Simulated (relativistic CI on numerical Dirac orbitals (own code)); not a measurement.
Slater and spin-orbit integrals, Mt⁶⁷⁺

Calculated at this level of theory: Dirac-Coulomb-Breit CI, separate exchange-only KLI orbitals for each configuration, model QED (radiative potential, 1s self-energy scaled to tabulated hydrogen-like ionisation energies), unscaled Slater integrals (own radial code, finite nucleus).

Slater integrals F^k, G^k are unscaled and averaged over j, outside the closed core [Ar] 3d10; ζ comes from projecting the Hamiltonian with its Breit term on Σ l·s of the shell.

- 4s2 4p6 4d6: F^2(4d,4d) = 404310, F^4(4d,4d) = 275300, ζ(4d) = 437640 cm⁻¹; <r>(4d) = 0.2449, <r^2>(4d) = 0.06881 (bohr units).
- 4s2 4p6 4d5 4f: F^2(4d,4d) = 404130, F^4(4d,4d) = 275180, ζ(4d) = 437280, F^2(4d,4f) = 409990, F^4(4d,4f) = 264980, G^1(4d,4f) = 388990, G^3(4d,4f) = 277180, G^5(4d,4f) = 206430, ζ(4f) = 98221 cm⁻¹; <r>(4d) = 0.245, <r^2>(4d) = 0.06888, <r>(4f) = 0.2235, <r^2>(4f) = 0.05627 (bohr units).
- 4s2 4p5 4d7: ζ(4p) = 4.0741e+06, F^2(4d,4d) = 404280, F^4(4d,4d) = 275270, F^2(4p,4d) = 403670, G^1(4p,4d) = 492720, G^3(4p,4d) = 315680, ζ(4d) = 436940 cm⁻¹; <r>(4p) = 0.2421, <r^2>(4p) = 0.06695, <r>(4d) = 0.2449, <r^2>(4d) = 0.06882 (bohr units).

**Question.** Give the Racah parameters of the d shell in 4s2 4p6 4d6.

**Answer.** B = F²/49 − 5F⁴/441 = 5130 cm⁻¹ and C = 35F⁴/441 = 21849 cm⁻¹.

Averages of the first 10 configurations, taken without configuration mixing, which lowers the lowest level and can move excited configurations by several eV; other configurations of the list can lie among them:

```tsv
Configuration	Parity	States	Average energy above the lowest level (eV)
4s2 4p6 4d6	even	210	224.1
4s2 4p6 4d5 4f	odd	3528	667.3
4s2 4p5 4d7	odd	720	887.4
4s2 4p4 4d8	even	675	1556.2
4s 4p6 4d7	even	240	1622.6
4s 4p6 4d6 4f	odd	5880	2061.8
4p6 4d8	even	45	3029.5
4s2 4p6 4d5 5s	even	504	1537.5
4s 4p5 4d8	odd	540	2283.5
4s2 4p6 4d5 5d	even	2520	2166.2
```

The run behind this took 2.8 s on one thread (processor not recorded).
